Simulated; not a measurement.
The numbers below are computed, except where a source is named.
Ionisation of Cf, [Rn] 5f10 7s2, to Cf+, [Rn] 5f10 7s1, under several functionals. Scalar-relativistic Kohn-Sham, spin-polarised, spherical densities, finite nucleus; open shells are filled with parallel spins first (spin-orbit coupling, left out, can overturn this in heavy ions); a radial shooting solver on a logarithmic mesh with Libxc functionals.

HCTH/407: E(Cf) (hartree) -32929.4098; Exc (hartree) -546.9467; IE (eV) 6.633; -e(HOMO) (eV) 3.259; <r> HOMO (bohr) 1.215; IE error (eV) +0.351
PW91: E(Cf) (hartree) -32915.5194; Exc (hartree) -532.4192; IE (eV) 6.298; -e(HOMO) (eV) 2.895; <r> HOMO (bohr) 1.230; IE error (eV) +0.017
exchange-only PBE: E(Cf) (hartree) -32906.8288; Exc (hartree) -523.6651; IE (eV) 5.664; -e(HOMO) (eV) 1.690; <r> HOMO (bohr) 1.245; IE error (eV) -0.618
XLYP: E(Cf) (hartree) -32915.8774; Exc (hartree) -532.7335; IE (eV) 6.387; -e(HOMO) (eV) 2.646; <r> HOMO (bohr) 1.235; IE error (eV) +0.105
OLYP: E(Cf) (hartree) -32923.3845; Exc (hartree) -540.6751; IE (eV) 6.034; -e(HOMO) (eV) 2.907; <r> HOMO (bohr) 1.219; IE error (eV) -0.248
revPBE: E(Cf) (hartree) -32913.6393; Exc (hartree) -530.5735; IE (eV) 6.155; -e(HOMO) (eV) 2.806; <r> HOMO (bohr) 1.230; IE error (eV) -0.127
RPBE: E(Cf) (hartree) -32913.8800; Exc (hartree) -530.8164; IE (eV) 6.182; -e(HOMO) (eV) 2.811; <r> HOMO (bohr) 1.229; IE error (eV) -0.099
MS2 meta-GGA: E(Cf) (hartree) -32912.5287; Exc (hartree) -527.8432; IE (eV) 6.199; -e(HOMO) (eV) 2.820; <r> HOMO (bohr) 1.228; IE error (eV) -0.083
AM05: E(Cf) (hartree) -32898.0092; Exc (hartree) -515.1179; IE (eV) 6.197; -e(HOMO) (eV) 2.910; <r> HOMO (bohr) 1.228; IE error (eV) -0.085
exchange-only r2SCAN: E(Cf) (hartree) -32910.6593; Exc (hartree) -523.7950; IE (eV) 5.191; -e(HOMO) (eV) 1.129; <r> HOMO (bohr) 1.245; IE error (eV) -1.090
LDA (Slater exchange, Perdew-Wang correlation): E(Cf) (hartree) -32897.1622; Exc (hartree) -514.2438; IE (eV) 6.540; -e(HOMO) (eV) 3.089; <r> HOMO (bohr) 1.230; IE error (eV) +0.258

NIST Atomic Spectra Database: 6.282 eV (measured). Closest: PW91. The Delta-SCF values span 1.44 eV, the total energies 32.25 hartree. The highest occupied level is 5f. Open shells are spherical and high-spin; term and fine-structure splittings are not resolved. Spin-orbit splitting is averaged out at the scalar-relativistic level.

Time and hardware: 22 timed runs behind this took 0.35 to 0.64 s of wall time each (median 0.38 s), on one thread of Intel Xeon Platinum 8488C. The hosts were shared with other jobs.
